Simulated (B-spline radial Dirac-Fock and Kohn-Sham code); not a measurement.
# Mt: L2-M23M23 lines in intermediate coupling

System: neutral meitnerium, configuration [Rn] 5f14 6d7 7s1 7p1 (an excited configuration).

Input file task.json (cfg lists n, l and occupation; rrms is the nuclear radius in fm):

```json
{"items": [{
  "Z": 109,
  "q": 0,
  "cfg": [[1, 0, 2], [2, 0, 2], [2, 1, 6], [3, 0, 2], [3, 1, 6], [3, 2, 10], [4, 0, 2], [4, 1, 6], [4, 2, 10], [4, 3, 14], [5, 0, 2], [5, 1, 6], [5, 2, 10], [5, 3, 14], [6, 0, 2], [6, 1, 6], [6, 2, 7], [7, 0, 1], [7, 1, 1]],
  "A": 277,
  "rrms": 6.0196,
  "do": ["binding", "quiet", "double"]
}]}
```

Command: `python xray_run.py task.json out`

Model: Dirac-Fock energy differences between relaxed states, corrected for Breit and QED terms. Program: an atomic code on a B-spline grid. The two-hole levels come from diagonalising the Coulomb interaction among the jj configurations; intensities are independent-particle Coulomb rates. Kinetic energies are from the vacuum level. Correlation energy is missing from these numbers. Open outer shells are spectators and are not coupled to the holes.

```
kinetic energy (eV)  J  leading jj holes (weight)  leading LS term (weight)
            16373.3  0                M2M2 (1.00)                ³P0 (0.66)
            18617.7  2                M2M3 (1.00)                ¹D2 (0.67)
            18632.0  1                M2M3 (1.00)                ³P1 (1.00)
            20825.8  0                M3M3 (1.00)                ¹S0 (0.66)
            20856.1  2                M3M3 (1.00)                ³P2 (0.67)
```

The intensity is shared as follows: 18617.7 eV 44.7 %, 16373.3 eV 33.8 %, 18632.0 eV 20.8 %, 20856.1 eV 0.4 %, 20825.8 eV 0.3 %.

The strongest line, by its leading LS label ¹D2, lies at 18617.7 eV. The mean weight of the leading component is 1.00 in jj and 0.73 in LS coupling, so jj labels describe these levels better.

Values without a named source are computed, but for edge energies of neutral atoms, which are taken from tables.
